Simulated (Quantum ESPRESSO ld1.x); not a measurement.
The numbers below are computed, except where a source is named.
All-electron atom: the protactinium ion Pa63+ in [Ar] 3d10.

Level of theory: scalar-relativistic Kohn-Sham, LDA (Slater exchange, VWN5 correlation), spin-polarised, spherical densities, point nucleus (ld1.x of Quantum ESPRESSO 7.5).

Energy parts (eV):
| part | energy |
|---|---|
| total | -644911.1 |
| kinetic | 769463.9 |
| electron-nucleus | -1503545.9 |
| Hartree | 97228.0 |
| exchange-correlation | -8057.1 |

Orbitals (lengths in bohr, moments of r in powers of bohr; r(max) is where P^2 peaks; r(90%) holds 90 % of the orbital's charge):
1s: occ. 2; eigenvalue (eV) -116976; r(max) 0.0083; r(90%) 0.0256; <r^2> 0.0002696
2s: occ. 2; eigenvalue (eV) -24948.8; r(max) 0.049; r(90%) 0.0907; <r^2> 0.004017
2p: occ. 6; eigenvalue (eV) -21457.9; r(max) 0.042; r(90%) 0.0882; <r^2> 0.003567
3s: occ. 2; eigenvalue (eV) -8983.12; r(max) 0.138; r(90%) 0.216; <r^2> 0.02480
3p: occ. 6; eigenvalue (eV) -7998.72; r(max) 0.139; r(90%) 0.224; <r^2> 0.02609
3d: occ. 10; eigenvalue (eV) -7178.65; r(max) 0.113; r(90%) 0.208; <r^2> 0.02131

The highest occupied level is 3d at -7178.6 eV. For comparison, the ionisation energy in NIST's Atomic Spectra Database is 7181 eV (theoretical). In exact Kohn-Sham theory the highest level is minus the ionisation energy, but local and semilocal functionals leave it too shallow, through self-interaction and a potential that decays too fast; potentials with the right tail come closer. Summed over all electrons, <r^2> = 0.4492 bohr^2, which gives a Langevin (diamagnetic) susceptibility term of -0.356 x 10^-6 cm^3/mol.

Beside tabulated values, note that scalar-relativistic runs lack spin-orbit coupling.

The run behind this took 0.64 s of wall time on one thread (processor not recorded).
